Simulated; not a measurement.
One start relaxed at several levels (unnamed code in def2-TZVP with def2 ECPs; no orbitals frozen; the program runs unrestricted): IrH4, multiplicity 2.

```xyz
5

Ir     0.0074     0.0341     0.0389
H      0.0255    -0.0046     1.6767
H      1.6193    -0.0073    -0.5762
H     -0.8089     1.3750    -0.5694
H     -0.8434    -1.3972    -0.5700
```
Charge 0, spin multiplicity 2.

CCSD(T) started from a stationary point reached with PBE0/def2-TZVP with def2 ECPs. Bonds are judged by distance (1.2 times the sum of covalent radii, 1.32 for bridging hydrogen, 1.5 where pieces are held stiffly; atoms across a flat four-ring of two O, N, S or halogen bridges, and doubly bridged s-block atoms, are not joined).

The multiplicity alone is fixed; the levels may sit in different spatial states.

```
level         first stationary point  lowering from it (kcal/mol)                                                   final structure  point group  Ir–H bonds (Å)  lowest mode (cm⁻¹)  rough cost (core-s, shared machine)
------------  ----------------------  ---------------------------  ----------------------------------------------------------------  -----------  --------------  ------------------  -----------------------------------
PBE                          minimum                          0.0  same bonds, four-coordinate with largest angles of 132° and 132°           Cs  1.541 to 1.672                 197                                   90
r2SCAN                       minimum                          0.0  same bonds, four-coordinate with largest angles of 143° and 102°          C2v  1.533 to 1.630                 229                                  100
B3LYP (VWN5)                 minimum                          0.0  same bonds, four-coordinate with largest angles of 132° and 132°           Cs  1.540 to 1.672                 217                                  100
PBE0                         minimum                          0.0  same bonds, four-coordinate with largest angles of 144° and 102°          C2v  1.532 to 1.629                 144                                  100
CCSD(T)                      minimum                          0.0  same bonds, four-coordinate with largest angles of 143° and 102°          C2v  1.537 to 1.625                 179      2000 (from a pre-relaxed start)
```

No other multiplicity that converged ends lower. Spin–orbit coupling is left out, which matters for heavy atoms.
PBE, r2SCAN, B3LYP (VWN5), PBE0: At the end point <S²> = 0.75.
CCSD(T): At the end point <S²> of the reference = 0.77.
CCSD(T): Frozen orbitals beyond the core potentials: 0.
